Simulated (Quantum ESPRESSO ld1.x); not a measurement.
Values are calculated unless marked as measured or tabulated.
The mendelevium ion Md84+, configuration [Ne] 3s2 3p5. Level of theory: Dirac Kohn-Sham, LDA (Slater exchange, Perdew-Zunger correlation), spin-unpolarised, spherical densities, point nucleus; open shells fill j = l - 1/2 first (ld1.x of Quantum ESPRESSO 7.5).

Radial electron density D(r) = 4 pi r^2 rho(r):

r (bohr),D(r) (e/bohr)
0.001308,53.35
0.001611,66.42
0.001999,82.13
0.002481,99.65
0.003079,118.1
0.003821,136.1
0.004705,151.0
0.005839,161.6
0.007247,165.3
0.008995,161.3
0.01116,151.7
0.01374,142.2
0.01706,139.1
0.02117,148.1
0.02628,166.1
0.03235,179.2
0.04015,171.5
0.04983,137.2
0.06185,94.68
0.07676,71.73
0.0945,72.76
0.1173,72.92
0.1456,52.44
0.1807,23.56
0.2242,6.039
0.2761,0.8687
0.3426,0.05308
0.4252,0.001234

D(r) has 3 maxima, at r = 0.00719, 0.0339, 0.107 bohr, and minima at 0.0163, 0.0831 bohr, inside which lie 2.18, 10.65 electrons.

Run time: the run behind this took 1.5 s on one thread (processor not recorded).
